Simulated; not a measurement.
Born–Oppenheimer molecular dynamics of CH6FNOSi (11 atoms, charge 0, multiplicity 1). It starts at the highest image of a converged band. Of that band: Neighbouring images differ by up to 3.4 eV, so the band resolves the path poorly. A vibrational analysis at the climbing image gives one clearly imaginary mode, 1570i cm⁻¹: a first-order saddle point.

Theory: RKS B3LYP-D4/def2-mTZVP.

```
ensemble                      : NVE (velocity Verlet)
time step                     : 0.5 fs
steps asked                   : 200
starting velocities drawn for : 100 K
seed                          : 6164
```

First frame:

```xyz
11
Properties=species:S:1:pos:R:3
N 0.236 -1.345 1.427
C 0.089 -0.725 0.174
F -1.074 -1.134 -0.519
O -0.046 0.655 0.358
Si 0.212 1.897 -1.133
H -0.530 -1.093 2.046
H 0.284 -2.355 1.337
H 0.920 -0.977 -0.489
H 0.017 1.010 -2.320
H -1.050 2.693 -1.076
H 1.008 1.316 0.216
```

(1) How far do the bonds stretch over the last three quarters of this one trajectory? (Pairs bonded in most of those frames.)

Results:

(1) 
```
   bond  mean (Å)  spread (Å)  shortest  longest
  N1–C2     1.417       0.027      1.37     1.46
  N1–H6     1.015       0.007      1.00     1.03
  N1–H7     1.011       0.009      1.00     1.03
  C2–F3     1.393       0.052      1.32     1.48
  C2–O4     1.428       0.044      1.36     1.49
  C2–H8     1.090       0.018      1.06     1.12
 O4–H11     0.979       0.037      0.92     1.03
 Si5–H9     1.531       0.016      1.51     1.57
Si5–H10     1.538       0.038      1.47     1.60
```

Mean temperature of the second half: 415 K. The conserved energy stayed within 0.13 meV per atom of its start (net change -0.026 meV per atom), so the integration is sound. The system heated up, since it started high on the potential surface and ran downhill. A run of 0.1 ps of so small a system gives no equilibrium averages. The orbitals stay closed-shell, which can raise the energy where a bond breaks towards radicals; this wasn't checked here.

The run took 4.6 min on 2 threads of AMD EPYC 9B45 (Zen 5), with other jobs on the host, peak memory 0.29 GiB.
